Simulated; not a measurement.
Neutral iridium, configuration [Xe] 4f14 5d7 6s2. Calculated with a radial shooting solver on a logarithmic mesh with Libxc functionals: scalar-relativistic Kohn-Sham, SCAN, spin-polarised, spherical densities, finite nucleus; open shells are filled with parallel spins first (spin-orbit coupling, left out, can overturn this in heavy ions); meta-GGA in the generalised Kohn-Sham scheme; Fermi nuclear charge, rms radius 5.4032 fm.

Unscreened Slater integrals over Kohn-Sham orbitals (cm^-1). They are taken over the spin-up orbitals.

integral,value
"F0(6s,6s)",69947
"F0(6s,5d)",82619
"G2(6s,5d)",20969
"F0(6s,5p)",87669
"G1(6s,5p)",5885.5
"F0(5d,5d)",117890
"F2(5d,5d)",59733
"F4(5d,5d)",39058
"F0(5d,5p)",138170
"F2(5d,5p)",66184
"G1(5d,5p)",78266
"G3(5d,5p)",48198
"F0(5p,5p)",174160
"F2(5p,5p)",93929

Derived for the open shells (J is the average intra-shell exchange parameter used in DFT+U). 5d: Racah B = F2/49 - 5 F4/441 = 776.2 cm^-1, C = 35 F4/441 = 3100 cm^-1, C/B = 3.99, F4/F2 = 0.654, J = (F2 + F4)/14 = 7056 cm^-1.

Cost: the run behind this needed 0.46 s on one thread (processor not recorded).
